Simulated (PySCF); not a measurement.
A mixed set of molecules. Computed with TDDFT PBE0/def2-SVPD, vertical, gas phase, core orbitals frozen in the response (PySCF 2.14.0, density-fitted response routines). Geometries: GFN2-xTB; one conformer of each isolated species. Triplets are in the Tamm–Dancoff approximation.

Problem. Rank by computed HOMO energy, lowest first.
A. `O=C1C=CC(=O)C=C1`
B. `O=C1O[SiH2]C=C1[SiH2]F`
C. `C/C=C(/C)CC(Cl)Cl`
D. `[C-]#[N+]C=C`
E. `ClC(Cl)[C@@H]1C[SiH2]1`

Solution. B (-8.45 eV), D (-8.24 eV), A (-8.05 eV), E (-7.42 eV), C (-7.14 eV).

| SMILES | HOMO (eV) | α (au) | S1 (eV) | T1 (eV) | gap (eV) | S1 mainly |
| --- | --- | --- | --- | --- | --- | --- |
| O=C1O[SiH2]C=C1[SiH2]F | -8.45 | 87.3 | 4.46 | 3.78 | 6.17 | H→L (97%) |
| [C-]#[N+]C=C | -8.24 | 42.7 | 6.27 | 3.77 | 6.81 | H-1→L (100%) |
| O=C1C=CC(=O)C=C1 | -8.05 | 75.3 | 2.51 | 2.03 | 4.23 | H→L (98%) |
| ClC(Cl)[C@@H]1C[SiH2]1 | -7.42 | 92.6 | 5.99 | 4.83 | 6.97 | H→L (56%) |
| C/C=C(/C)CC(Cl)Cl | -7.14 | 101.5 | 6.04 | 4.21 | 6.87 | H→L (89%) |

H and L stand for HOMO and LUMO.

- `O=C1O[SiH2]C=C1[SiH2]F`: Löwdin shares by element: HOMO oxygen 70%, carbon 19% or more; LUMO carbon 66%, oxygen 12% or more (atoms not listed hold the other 22%).
- `[C-]#[N+]C=C`: Löwdin shares by element: HOMO carbon 74%, nitrogen 18%; LUMO carbon 74%, nitrogen 15%.
- `O=C1C=CC(=O)C=C1`: Löwdin shares by element: HOMO oxygen 56%, carbon 15% or more (atoms not listed hold the other 28%); LUMO oxygen 37%, carbon 24% or more (atoms not listed hold the other 39%).
- `ClC(Cl)[C@@H]1C[SiH2]1`: Löwdin shares by element: HOMO carbon 46% or more, silicon 28%, chlorine 9% or more (atoms not listed hold the other 17%); LUMO silicon 34%, chlorine 18% or more, hydrogen 9% or more, carbon 9% or more (atoms not listed hold the other 31%).
- `C/C=C(/C)CC(Cl)Cl`: Löwdin shares by element: HOMO carbon 77% or more (atoms not listed hold the other 23%); LUMO chlorine 43%, carbon 28% or more (atoms not listed hold the other 28%).

Timing: 5 timed runs behind this (TDDFT PBE0/def2-SVPD; inputs of 7 to 18 atoms) needed 4.4 to 65 s of wall time each (median 41 s), on one thread of various Arm Neoverse and Intel Xeon processors (where recorded). Some hosts were shared, so the times are rough.
